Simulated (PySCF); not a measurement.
Family: molecular n-dopants and donors. All species are isolated molecules in the gas phase. Each species was relaxed from one start; no search for lower structures was made at this level. Strings in code marks are SMILES.

The S1 excitation (TDA) from two functionals at the same geometries (B3LYP-D3(BJ)/def2-SVP), both in PySCF: PBE-D3(BJ)/def2-SVP and PBE0-D3(BJ)/def2-SVP. Excitations are Tamm–Dancoff values on a coarser integration grid. The basis has no diffuse functions, so Rydberg states are missing or too high.

```
species                                              PBE0-D3(BJ)/def2-SVP (eV)
---------------------------------------------------  -------------------------
TTF `C1=CSC(=C2SC=CS2)S1`                                                 2.76
dihydrodimethylphenazine `CN1c2ccccc2N(C)c2ccccc21`                       3.59
dipyranylidene `C1=CC(=C2C=COC=C2)C=CO1`                                  3.16
```

Question: What does PBE-D3(BJ)/def2-SVP give for each?

Answer: 
- TTF `C1=CSC(=C2SC=CS2)S1`: 2.27
- dihydrodimethylphenazine `CN1c2ccccc2N(C)c2ccccc21`: 3.11
- dipyranylidene `C1=CC(=C2C=COC=C2)C=CO1`: 2.63
Over these rows, drawn at random from the members with no instability flagged (it was tested for open shells, ions and some series alone), PBE minus PBE0-D3(BJ): mean -0.50 eV, from -0.52 eV to -0.48 eV.
